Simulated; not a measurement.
Np+, configuration [Rn] 5f5 7s1 (not the ground configuration). Calculated with a radial shooting solver on a logarithmic mesh with Libxc functionals: Dirac Kohn-Sham, PBE, spin-unpolarised, spherical densities, finite nucleus; open shells fill j = l - 1/2 first; Fermi nuclear charge, rms radius 5.7436 fm.

X-ray form factor f0, the Fourier transform of the density (f0(0) = 92):

sin(theta)/lambda (1/angstrom)  f0 (electrons)
0.05                                    90.674
0.1                                     87.299
0.15                                    82.946
0.2                                     78.319
0.25                                    73.777
0.3                                     69.514
0.4                                     62.085
0.5                                     55.964
0.6                                     50.776
0.8                                     42.372
1                                       35.957
1.25                                    29.756
1.5                                     24.818
2                                       18.029

Cost: the run behind this needed 0.22 s on one thread (processor not recorded).
